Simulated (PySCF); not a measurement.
Isomers of C5H6F2O, one conformer each; single-point electronic energies without zero-point terms and without any empirical dispersion term.

Level: PBE0/pcSseg-1 in PySCF, non-relativistic, each on one gas-phase PBE0-D3(BJ)/def2-SVP geometry that isn't relaxed in the solvent. The solvent is an IEF-PCM continuum (Bondi radii, 1.10 Å for H, scaled by 1.2). Only the electrostatic response of the medium enters.

```csv
isomer,"relative energy, gas (kcal/mol)",dipole (D)
`[C@@H]1(C=CCO1)C(F)F`,0.0,1.77
`C=C/C=C/OC(F)F`,7.0,2.02
`FC(F)/C=C/[C@@H]1CO1`,20.4,1.92
`C=C1C[C@@H]1OC(F)F`,26.1,2.75
`FC(F)O[C@]12C[C@H]1C2`,30.8,2.15
```

**Question.** How do the relative energies look in benzene (ε = 2.271)?

**Answer.** 
| isomer | relative energy, solvent (kcal/mol) | E(solvent) − E(gas) (kcal/mol) | dipole in solvent (D) |
| --- | --- | --- | --- |
| `[C@@H]1(C=CCO1)C(F)F` | 0.0 | -2.3 | 1.92 |
| `C=C/C=C/OC(F)F` | 7.2 | -2.2 | 2.18 |
| `FC(F)/C=C/[C@@H]1CO1` | 20.2 | -2.6 | 2.11 |
| `C=C1C[C@@H]1OC(F)F` | 26.2 | -2.3 | 3.00 |
| `FC(F)O[C@]12C[C@H]1C2` | 31.2 | -1.9 | 2.35 |

The order is unchanged. Conformers: `[F:1][CH:2]([F:3])[C@H:4]1[CH:5]=[CH:6][CH2:7][O:8]1` with F1–C2–C4–C5 -52°; `[CH2:1]=[CH:2]/[CH:3]=[CH:4]/[O:5][CH:6]([F:7])[F:8]` with C1–C2–C3–C4 -179°, C3–C4–O5–C6 -16°, C4–O5–C6–F7 -167°; `[F:1][CH:2]([F:3])/[CH:4]=[CH:5]/[C@@H:6]1[CH2:7][O:8]1` with F1–C2–C4–C5 5°, C4–C5–C6–C7 69°; `[CH2:1]=[C:2]1[CH2:3][C@@H:4]1[O:5][CH:6]([F:7])[F:8]` with C3–C4–O5–C6 -149°, C4–O5–C6–F7 78°; `[F:1][CH:2]([F:3])[O:4][C@:5]12[CH2:6][C@H:7]1[CH2:8]2` with F1–C2–O4–C5 170°, C2–O4–C5–C6 -102°. `FC(F)/C=C/[C@@H]1CO1` gains most from the continuum, while `C=C1C[C@@H]1OC(F)F` has the largest gas-phase dipole. The gains span 0.7 kcal/mol, the gas-phase energies 30.8 kcal/mol.

Timing: 10 timed runs behind this (PBE0/pcSseg-1 NMR shielding; inputs of 14 atoms) needed 16 to 53 s of wall time each (median 21 s), on one thread (processor not recorded).
